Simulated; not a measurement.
Computed with an electronic-structure code on PBE0-D4/def2-TZVP structures; ΔE is electronic, products minus reactants. CCSD(T)/CBS is the MP2 limit (def2-TZVPP, def2-QZVPP) plus CCSD(T) − MP2 in def2-TZVPP, frozen cores. This one scheme is used for every species. DFT in def2-TZVPP. B3LYP here is the variant with VWN-RPA as its local correlation; programs differ in this. HSE06 is defined as in plane-wave codes. One conformer a species, not always the lowest.

Reaction (ligand exchange at the Al–C bond): `[CH3][AlH][CH]=O` + `C[SiH2]N` → `[CH3][AlH][NH][SiH2]C` + `C=O`

```
             level  ΔE (kJ/mol)  difference from CCSD(T)/CBS
       LDA (SPW92)       -123.0                          7.5
            PBE-D4       -121.2                          9.3
        r2SCANh-D4       -131.4                         -0.9
        r2SCAN0-D4       -132.4                         -1.9
      CAM-B3LYP-D4       -129.0                          1.5
           ωB97M-V       -127.1                          3.4
          PBE-QIDH       -131.6                         -1.1
            r2SCAN       -129.6                          0.9
             B3LYP       -123.1                          7.4
             HSE06       -122.5                          8.0
             BHLYP       -128.7                          1.8
           LC-ωPBE       -124.1                          6.4
RPA@PBE/def2-TZVPP       -130.1                          0.4
       HF/def2-SVP       -136.8                         -6.3
     HF/def2-TZVPP       -132.5                         -2.0
   CCSD/def2-TZVPP       -133.4                         -2.9
       CCSD(T)/CBS       -130.5                            0
```

Largest T1 diagnostic among the species: 0.015.

At CCSD(T), def2-SVP lies −11.0 kJ/mol from the extrapolated value and def2-TZVPP −3.1 kJ/mol. Leaving LDA and LC-ωPBE aside and taking each functional with its dispersion term where it has one, the values, not all of them listed here, spread over 12.5 kJ/mol, from BHLYP-D4 to PBE-D4. LDA lies −5.1 kJ/mol from PBE without D4.

CCSD(T)/CBS has its own doubt, a few kJ/mol and more with outer-core shells, so smaller differences from it don't rank the levels.

Wall times of runs on species here (4 to 15 atoms): PBE-D4/def2-TZVPP single point (4 runs), 0.4 to 2.8 s each on 2 to 4 threads; PBE0-D4/def2-TZVPP single point (4 runs), 0.35 to 2.9 s each on 2 to 4 threads; r2SCAN0-D4/def2-TZVPP single point (4 runs), 0.7 to 5.5 s each on 2 to 4 threads; CCSD(T)/def2-QZVPP single point, 7 s on 2 threads; PBE0-D4/def2-TZVP relaxation (4 runs), 4.1 to 34 s each on 2 to 4 threads; PBE0-D4/def2-TZVP vibrational analysis (4 runs), 4 s to 2.4 min each on 2 to 4 threads. They ran on Arm Neoverse V1 or Intel Xeon 6975P-C (where recorded). Some hosts were shared with other jobs. The program was a development build.
